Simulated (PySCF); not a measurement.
From one molecule to another.

First species: C5H13NSi.
SMILES: `CN[Si@H]1C[C@H](C)C1`

Second species: C5H13NSi.
Structure used (GFN2-xTB), in Å, numbered top down from 1:
```
atom  x, y, z in Å
C1    -0.268    1.626    0.731
C2    -0.194    0.300   -0.011
Si3    1.572   -0.128   -0.573
N4     2.500   -0.379    0.857
C5    -0.896   -0.874    0.704
C6    -1.643   -1.196   -0.594
C7    -1.210    0.159   -1.164
H8     0.119    2.436    0.115
H9     0.314    1.586    1.651
H10   -1.298    1.864    0.998
H11    2.030    0.947   -1.473
H12    1.625   -1.409   -1.279
H13    2.425    0.283    1.612
H14    3.459   -0.669    0.757
H15   -0.253   -1.659    1.098
H16   -1.562   -0.536    1.498
H17   -2.717   -1.360   -0.506
H18   -1.202   -2.033   -1.133
H19   -0.805    0.147   -2.175
H20   -2.003    0.906   -1.116
```

Levels: B3LYP/def2-SVPD for dipole moment, HOMO energy, LUMO energy, HOMO–LUMO gap, static isotropic polarisability and electronic spatial extent ⟨r²⟩ about the centre of nuclear charge; TDDFT B3LYP/def2-SVPD for lowest singlet excitation; TDA B3LYP/def2-SVPD for lowest triplet excitation (Tamm–Dancoff); GFN2-xTB for rotational constant A and rotational constant C. Geometries: GFN2-xTB. Each species is one conformer at its optimised geometry, gas phase, non-relativistic unless stated. Electronic properties by PySCF.

The conformers computed, where there is a choice (atom-mapped SMILES and torsion angles):
- `[CH3:1][NH:2][Si@H:3]1[CH2:4][C@H:5]([CH3:6])[CH2:7]1`: C1–N2–Si3–C4 93°
- `[CH3:1][C:2]1([SiH2:3][NH2:4])[CH2:5][CH2:6][CH2:7]1`: C1–C2–Si3–N4 66°, H–N4–Si3–C2 -46°, H–N4–Si3–C2 177°

Which of the two has the higher rotational constant C, and by how much?

The second: 1.438 GHz against 1.041 GHz, a difference of 0.397 GHz.

Which has the higher static isotropic polarisability?

The first: 93.3 au against 91.7 au, a difference of 1.6 au.

Which has the higher ⟨r²⟩?

The first: 1243 bohr² against 1017 bohr², a difference of 226 bohr².

Which has the higher rotational constant A?

The first: 6.038 GHz against 3.270 GHz, a difference of 2.768 GHz.

Which has the higher T1 energy?

The second: 5.82 eV against 5.38 eV, a difference of 0.44 eV.

Which has the higher LUMO energy?

The first: 0.30 eV against 0.13 eV, a difference of 0.17 eV.

Which of the two has the higher dipole moment, and by how much?

The first: 1.19 D against 0.94 D, a difference of 0.25 D.

Which of the two has the higher HOMO–LUMO gap, and by how much?

The second: 7.19 eV against 6.63 eV, a difference of 0.56 eV.

On the first: S1 lies 1.01 eV below the HOMO–LUMO gap; its leading configuration is HOMO→LUMO, weight 0.97. The dipole equals about 4.0 × 10⁻³⁰ C·m (1 D = 3.33564 × 10⁻³⁰ C·m).

On the second: A dipole of 0.94 D is allowed in C1, and pure rotational transitions are dipole-allowed. In atomic units the dipole is 0.37 e·bohr (1 au = 2.5417 D).

Run times: of two timed runs behind this (TDDFT B3LYP/def2-SVPD; inputs of 20 atoms), the shorter took 70 s of wall time and the longer 2.2 min, on one thread of Arm Neoverse V1 or Intel Xeon at 2.5 GHz. The hosts were shared with other jobs.
